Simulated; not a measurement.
The same path of CH₇BFN (11 atoms, charge 0, multiplicity 1) was run twice with different band settings. Lost on the way: B1–C2, N8–H11. Made: C2–H11.

Computed with an electronic-structure code, RKS PBE-D4/def2-SVP.

Relaxed end points:

```xyz
11
Properties=species:S:1:pos:R:3
B -0.061 -0.302 0.427
C 0.076 0.367 1.884
H -0.827 0.209 2.518
H 0.960 0.013 2.458
H 0.195 1.466 1.780
H 0.949 -0.250 -0.295
F -1.248 0.029 -0.259
N -0.252 -1.955 0.674
H -0.438 -2.426 -0.223
H 0.585 -2.381 1.097
H -1.056 -2.134 1.296
```

```xyz
11
Properties=species:S:1:pos:R:3
B 0.266 -0.877 -0.604
C -0.287 0.295 2.740
H -0.996 0.501 3.565
H 0.708 0.702 3.001
H -0.647 0.769 1.809
H 1.428 -0.640 -0.881
F -0.652 0.106 -0.725
N -0.138 -2.144 -0.162
H -1.105 -2.365 0.083
H 0.514 -2.917 -0.049
H -0.206 -0.796 2.580
```

Common settings: movable images 9; climbing image yes; spring 5.0 eV/Å²; optimiser quadratic models (default); force threshold 0.03 eV/Å; iteration limit 60; end points relaxed.

| run | start path |
| --- | --- |
| 1 | through a guess of the saddle point |
| 2 | straight line |

Q: What does each run give, and how far can it be trusted?

A: Run 1: converged after 29 iterations, highest image 1.569 eV above the first end. A vibrational analysis at the climbing image gives one clearly imaginary mode, 1243i cm⁻¹: a first-order saddle point.
Run 2: converged after 25 iterations, highest image 1.569 eV above the first end. Another band between the same ends (9 images) ends at a top of the same energy, where a vibrational analysis finds 1 clearly imaginary mode.
The orbitals stay closed-shell, which can raise the energy where a bond breaks towards radicals; this wasn't checked here.

Wall times: PBE-D4/def2-SVP relaxation (2 runs, 11 atoms), 17 to 22 s each; PBE-D4/def2-SVP vibrational analysis, 39 s; PBE-D4/def2-SVP path search (2 runs, 11 atoms), 3.8 to 4.2 min each. They ran on 2 threads of Intel Xeon Platinum 8488C (Sapphire Rapids). Launch command: `dft run input.yaml --threads 2 --pin off --max-ram 3072MiB --backend cpu --events-out ev --progress --plain --runs-dir out`. The times give a sense of scale, and aren't a controlled comparison. The hosts were shared with other jobs. The program was a development build.
